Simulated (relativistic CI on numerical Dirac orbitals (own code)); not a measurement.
## Level scheme of Mt XCIII

Computed by Dirac-Coulomb-Breit CI, KLI orbitals optimised for each configuration, model QED (radiative potential, 1s self-energy scaled to tabulated hydrogen-like ionisation energies), unscaled Slater integrals (own radial code, finite nucleus).

CI space (outside the closed core [Ne]): 3s2 3p5, 3s2 3p4 3d, 3s 3p6, 3s 3p5 3d, 3s 3p4 3d2, 3p6 3d, 3s2 3p4 4s, 3s2 3p3 3d 4p, 3s2 3p4 4p, 3s 3p4 3d 4s, 3s2 3p4 4d, 3p6 4s, 3s2 3p4 4f, 3s 3p5 4s, 3p6 4p, 3s 3p5 4p, 3p5 3d 4p, 3s 3p5 4d, 3s2 3p4 5s, 3s 3p5 4f, 3s2 3p3 4s 4p, 3s2 3p4 5p, 3s2 3p4 5d, 3s2 3p4 5f, 3s2 3p4 5g, 3s 3p4 4s2, 3s2 3p4 6s, 3s 3p5 5s, 3s2 3p3 3d2, 3s2 3p2 3d3, 3s 3p3 3d3, 3s2 3p2 3d2 4s, 3s2 3p2 3d2 4p, 3s2 3p2 3d2 4d, 3p5 3d2, 3p4 3d3, 3p4 3d2 4s, 3p4 3d2 4p, 3p4 3d2 4d, 3s2 3p3 3d 4s, 3s 3p3 3d2 4s, 3s2 3p2 3d 4s2, 3s2 3p2 3d 4s 4p, 3s2 3p2 3d 4s 4d, 3p5 3d 4s, 3p4 3d 4s2, 3p4 3d 4s 4p, 3p4 3d 4s 4d, 3s2 3p3 4s2, 3s 3p3 3d 4s2, 3s2 3p2 4s2 4p, 3s2 3p2 4s2 4d, 3s2 3p3 4p2, 3s2 3p2 3d 4p2, 3s 3p3 3d 4p2, 3s2 3p2 4s 4p2, 3s2 3p2 4p3, 3s2 3p2 4p2 4d. Double excitations out of closed p, d and f shells are left out; levels of such configurations are missing from the list, as are those of other unlisted configurations, and high levels can miss mixing partners. These lack a partner that the ground configuration has and come out too high: 3s2 3p4 4f, 3s 3p5 4p, 3s 3p5 4d, 3s2 3p4 5s, 3s 3p5 4f.

The lowest level is 3s2 3p5 2P°_3/2, with 100 % of that term; Hund's rules for 3s2 3p5 give 2P° with J = 3/2, in agreement.

```tsv
No.	Configuration	Term	J	E (eV)	%	Next component (%)	Landé g	jj configuration (%)
1	3s2 3p5	2P°	3/2	0.00	100		1.301	3p3/2^3 (100)
2	3s2 3p4 3d	2D	3/2	392.57	34	33 4D	1.154	3p3/2^2 3d3/2 (100)
3	3s2 3p4 3d	4D	5/2	403.95	31	29 2F	1.118	3p3/2^2 3d3/2 (100)
4	3s2 3p4 3d	2F	7/2	404.94	38	30 2G	1.075	3p3/2^2 3d3/2 (100)
5	3s2 3p4 3d	4P	1/2	405.52	53	24 2P	1.796	3p3/2^2 3d3/2 (100)
6	3s2 3p4 3d	2D	3/2	440.47	65	18 4F	0.807	3p3/2^2 3d3/2 (100)
7	3s2 3p3 3d2	4F°	3/2	809.93	27	24 2D°	0.883	3p3/2 3d3/2^2 (100)
8	3s2 3p3 3d2	2F°	5/2	820.81	25	22 4F°	0.961	3p3/2 3d3/2^2 (100)
9	3s2 3p3 3d2	2G°	7/2	820.83	27	21 2F°	1.002	3p3/2 3d3/2^2 (100)
10	3s2 3p3 3d2	4D°	1/2	822.22	48	29 2P°	0.216	3p3/2 3d3/2^2 (100)
11	3s2 3p4 3d	2F	7/2	864.22	49	41 4D	1.225	3p3/2^2 3d5/2 (100)
12	3s2 3p4 3d	4F	9/2	865.97	67	33 2G	1.229	3p3/2^2 3d5/2 (100)
13	3s2 3p3 3d2	2P°	3/2	866.32	24	21 2D°	1.303	3p3/2 3d3/2^2 (100)
14	3s2 3p4 3d	2P	1/2	883.93	64	21 2S	1.042	3p3/2^2 3d5/2 (100)
15	3s2 3p4 3d	2D	5/2	915.89	57	21 4P	1.184	3p3/2^2 3d5/2 (100)
16	3s2 3p4 3d	2P	3/2	927.23	45	33 2D	1.188	3p3/2^2 3d5/2 (100)
17	3s2 3p4 3d	2D	5/2	933.63	64	19 4D	1.189	3p3/2^2 3d5/2 (99)
18	3s2 3p2 3d3	4F	3/2	1255.64	32	26 2D	0.749	3p1/2^2 3d3/2^3 (100)
19	3s2 3p3 3d2	4G°	9/2	1274.60	33	17 2G°	1.146	3p3/2 3d3/2 3d5/2 (100)
20	3s2 3p3 3d2	4F°	7/2	1283.80	22	22 2F°	1.186	3p3/2 3d3/2 3d5/2 (100)
21	3s2 3p3 3d2	2H°	11/2	1303.03	44	30 4G°	1.106	3p3/2 3d3/2 3d5/2 (100)
22	3s2 3p3 3d2	2F°	5/2	1304.06	24	17 4D°	1.131	3p3/2 3d3/2 3d5/2 (100)
23	3s2 3p3 3d2	4D°	3/2	1304.11	34	20 2D°	1.057	3p3/2 3d3/2 3d5/2 (100)
24	3s2 3p3 3d2	4P°	1/2	1305.04	40	22 2S°	1.563	3p3/2 3d3/2 3d5/2 (100)
25	3s2 3p3 3d2	4D°	5/2	1305.76	27	18 4P°	1.324	3p3/2 3d3/2 3d5/2 (100)
26	3s2 3p3 3d2	2F°	7/2	1313.14	32	29 2G°	1.068	3p3/2 3d3/2 3d5/2 (100)
27	3s2 3p3 3d2	2G°	7/2	1333.05	24	21 2F°	1.095	3p3/2 3d3/2 3d5/2 (99)
28	3s2 3p3 3d2	2D°	5/2	1333.40	26	20 4F°	1.162	3p3/2 3d3/2 3d5/2 (99)
29	3s2 3p3 3d2	2P°	3/2	1340.59	23	18 4P°	1.318	3p3/2 3d3/2 3d5/2 (100)
30	3s2 3p3 3d2	2G°	9/2	1340.89	39	25 2H°	1.059	3p3/2 3d3/2 3d5/2 (100)
31	3s2 3p3 3d2	2D°	3/2	1355.89	27	24 4F°	1.041	3p3/2 3d3/2 3d5/2 (100)
32	3s2 3p3 3d2	2F°	5/2	1364.43	48	22 2D°	0.920	3p3/2 3d3/2 3d5/2 (100)
33	3s2 3p3 3d2	2P°	1/2	1370.14	49	35 4D°	0.653	3p3/2 3d3/2 3d5/2 (100)
34	3s2 3p2 3d3	4F	5/2	1730.74	33	17 6G	1.044	3p1/2^2 3d3/2^2 3d5/2 (100)
35	3s2 3p2 3d3	4P	3/2	1740.93	19	18 4F	1.123	3p1/2^2 3d3/2^2 3d5/2 (100)
36	3s2 3p2 3d3	2H	9/2	1743.82	28	23 2G	0.996	3p1/2^2 3d3/2^2 3d5/2 (100)
37	3s2 3p2 3d3	2G	7/2	1747.12	26	19 2F	1.005	3p1/2^2 3d3/2^2 3d5/2 (100)
38	3s2 3p2 3d3	4P	1/2	1750.10	31	24 2P	1.735	3p1/2^2 3d3/2^2 3d5/2 (100)
39	3s2 3p3 3d2	4G°	11/2	1764.73	45	24 2H°	1.200	3p3/2 3d5/2^2 (100)
40	3s2 3p3 3d2	2D°	5/2	1782.99	31	22 2F°	1.194	3p3/2 3d5/2^2 (100)
41	3s2 3p3 3d2	2F°	7/2	1786.91	32	30 4D°	1.212	3p3/2 3d5/2^2 (100)
42	3s2 3p3 3d2	4F°	9/2	1792.17	42	28 2G°	1.193	3p3/2 3d5/2^2 (100)
43	3s2 3p2 3d3	2D	5/2	1795.46	26	20 2F	1.167	3p1/2^2 3d3/2^2 3d5/2 (100)
44	3s2 3p3 3d2	2P°	1/2	1815.56	48	19 4D°	0.993	3p3/2 3d5/2^2 (100)
45	3s2 3p3 3d2	2F°	7/2	1839.24	35	25 4D°	1.170	3p3/2 3d5/2^2 (100)
46	3s2 3p3 3d2	2D°	5/2	1844.90	32	22 2F°	1.142	3p3/2 3d5/2^2 (100)
47	3s2 3p3 3d2	2P°	3/2	1845.89	33	22 2D°	1.258	3p3/2 3d5/2^2 (100)
48	3s2 3p3 3d2	2P°	3/2	1865.87	33	27 2D°	1.245	3p3/2 3d5/2^2 (99)
49	3s2 3p2 3d3	4F	7/2	2219.82	26	13 4G	1.126	3p1/2^2 3d3/2 3d5/2^2 (100)
50	3s2 3p2 3d3	4F	9/2	2227.13	22	19 2H	1.105	3p1/2^2 3d3/2 3d5/2^2 (100)
51	3s2 3p2 3d3	4F	3/2	2239.95	23	19 2D	1.061	3p1/2^2 3d3/2 3d5/2^2 (100)
52	3s2 3p2 3d3	2H	11/2	2241.04	39	18 4G	1.061	3p1/2^2 3d3/2 3d5/2^2 (100)
53	3s2 3p2 3d3	4P	5/2	2244.25	23	19 2D	1.323	3p1/2^2 3d3/2 3d5/2^2 (100)
54	3s2 3p2 3d3	2P	1/2	2244.50	27	27 4P	1.558	3p1/2^2 3d3/2 3d5/2^2 (100)
55	3s2 3p2 3d3	2F	7/2	2259.85	31	22 2G	1.049	3p1/2^2 3d3/2 3d5/2^2 (100)
56	3s2 3p2 3d3	2F	5/2	2263.99	27	20 2D	1.047	3p1/2^2 3d3/2 3d5/2^2 (100)
57	3s2 3p2 3d3	2D	3/2	2302.25	39	29 4F	0.815	3p1/2^2 3d3/2 3d5/2^2 (100)
58	3s2 3p5	2P°	1/2	2521.71	99		0.617	3p1/2 3p3/2^4 (99)
59	3s2 3p2 3d3	4F	9/2	2719.13	26	23 2G	1.164	3p1/2^2 3d5/2^3 (100)
60	3s2 3p2 3d3	2D	3/2	2745.93	23	21 2P	1.163	3p1/2^2 3d5/2^3 (100)
61	3s2 3p2 3d3	2D	5/2	2763.02	25	18 2F	1.164	3p1/2^2 3d5/2^3 (99)
62	3s 3p6	2S	1/2	2874.57	48	23 3s2 3p4 3d 4D	1.342	3p1/2 3p3/2^3 3d3/2 (51)
63	3s2 3p4 3d	4D	1/2	2899.35	58	21 3s 3p6 2S	0.735	3p1/2 3p3/2^3 3d3/2 (77)
64	3s2 3p4 3d	4F	3/2	2910.18	37	29 4D	0.866	3p1/2 3p3/2^3 3d3/2 (99)
65	3s2 3p4 3d	2G	7/2	2919.04	60	24 2F	0.975	3p1/2 3p3/2^3 3d3/2 (100)
66	3s2 3p4 3d	4F	5/2	2919.52	51	37 2F	0.954	3p1/2 3p3/2^3 3d3/2 (100)
67	3s2 3p4 3d	2D	5/2	2977.25	40	33 2F	1.094	3p1/2 3p3/2^3 3d3/2 (99)
68	3s2 3p4 3d	2D	3/2	2984.65	34	33 2P	1.175	3p1/2 3p3/2^3 3d3/2 (99)
69	3s2 3p4 3d	2P	1/2	3009.63	31	29 3s 3p6 2S	1.703	3p1/2 3p3/2^3 3d3/2 (70)
70	3s 3p5 3d	4P°	1/2	3245.25	73	9 3s2 3p3 3d2 4P°	2.237	3s 3p3/2^3 3d3/2 (84)
```

Energies count from the lowest computed level; ° marks odd parity. Filled j subshells are mostly left out of the jj labels.

The mean weight of the leading LS term, summed over parents, in these 70 levels is 39 %, and that of the leading jj configuration (from the same eigenvectors) 98 %, so jj coupling describes them better and the LS labels are nominal.

At this charge energies of transitions that change n are usually good to better than 1 %, and those within a shell (Δn = 0) to a few per cent.

LS names give the leading component of a level, which can be under half, so a name can repeat, a term be missing and a line seem to break the LS rules.

The run behind this needed 21 s of wall time on one thread of Arm Neoverse N1. The host was shared with other jobs, which can slow a run.
